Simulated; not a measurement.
Task: Name a neutral molecule of C, Cl, N, O, Zr and H with HOMO energy (PBE/def2-TZVPP) between -6.05 and -5.75 eV and LUMO energy (PBE/def2-TZVPP) between -2.10 and -1.80 eV (PBE0-D4/def2-TZVP geometry).

Result: `CC[N](C)[Zr]([OH])([Cl])[Cl]` (-5.75 eV, -2.01 eV); `C[NH][Zr]([Cl])([Cl])[O]C` (-5.98 eV, -1.96 eV); `C[O][Zr]([Cl])([Cl])[NH]C(C)(C)C` (-5.96 eV, -1.91 eV). Other molecules can fit too; these were computed, each in one conformer that needn't be the lowest.

Wall time of a run on species here: PBE0-D4/def2-TZVP vibrational analysis, 4.2 min. It ran on one NVIDIA H100 GPU, with 2 threads (processor not recorded). Shared GPU; development build.
